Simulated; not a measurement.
Tc(SMe)(CO)5 (C₆H₃O₅STc). Charge 0, multiplicity 1. Geometry r2SCAN-D4/def2-SVP.

```tsv
atom	x (Å)	y (Å)	z (Å)
Tc1	0.542	0.060	-0.716
S2	-0.527	1.271	1.231
C3	-1.545	0.043	2.115
H4	-2.366	-0.352	1.497
H5	-1.990	0.574	2.970
H6	-0.951	-0.796	2.510
C7	1.408	-0.821	-2.211
O8	1.917	-1.358	-3.095
C9	2.140	1.173	-0.272
O10	3.036	1.824	0.012
C11	-1.165	-0.926	-0.965
O12	-2.166	-1.469	-1.086
C13	-0.206	1.569	-1.787
O14	-0.662	2.454	-2.349
C15	1.118	-1.263	0.653
O16	1.417	-1.983	1.492
```

In the def2 sets Tc takes a core potential; there is no spin–orbit coupling. B3LYP takes the VWN-RPA correlation.

Q: Estimate the orbital energies around the gap (eV) with PBE-D4/def2-SVP, PBE-D4/def2-TZVP, B3LYP-D4/def2-TZVP, PBE0-D4/def2-SVP, PBE0-D4/def2-TZVP.

A: 
| orbital | PBE-D4/def2-SVP | PBE-D4/def2-TZVP | B3LYP-D4/def2-TZVP | PBE0-D4/def2-SVP | PBE0-D4/def2-TZVP |
| --- | --- | --- | --- | --- | --- |
| HOMO−5 | -8.61 | -8.73 | -9.69 | -9.90 | -9.96 |
| HOMO−4 | -7.38 | -7.49 | -8.35 | -8.53 | -8.57 |
| HOMO−3 | -7.14 | -7.26 | -8.19 | -8.37 | -8.43 |
| HOMO−2 | -6.94 | -7.06 | -7.94 | -8.11 | -8.15 |
| HOMO−1 | -6.25 | -6.42 | -7.18 | -7.28 | -7.40 |
| HOMO | -4.71 | -4.94 | -5.79 | -5.82 | -6.00 |
| LUMO | -2.84 | -3.01 | -2.36 | -2.02 | -2.13 |
| LUMO+1 | -2.68 | -2.84 | -2.14 | -1.79 | -1.90 |
| LUMO+2 | -2.65 | -2.82 | -2.12 | -1.76 | -1.88 |
| LUMO+3 | -2.28 | -2.44 | -1.68 | -1.32 | -1.42 |
| LUMO+4 | -1.64 | -1.82 | -1.03 | -0.62 | -0.75 |
| LUMO+5 | -1.54 | -1.72 | -0.94 | -0.53 | -0.66 |

Wall-clock times with 16 atoms in the input: PBE-D4/def2-SVP single point, 3.6 s; PBE0-D4/def2-SVP single point, 6.5 s; PBE-D4/def2-TZVP single point, 7 s; B3LYP-D4/def2-TZVP single point, 16 s; PBE0-D4/def2-TZVP single point, 23 s. They ran on 6 threads of Intel Xeon at 2.7 GHz. Launch command: `dft run in.yaml --threads 6 --pin off --events-out ev --progress --plain --max-ram 7833MiB`. This isn't a like-for-like benchmark. The hosts were shared, and the program was a development build.
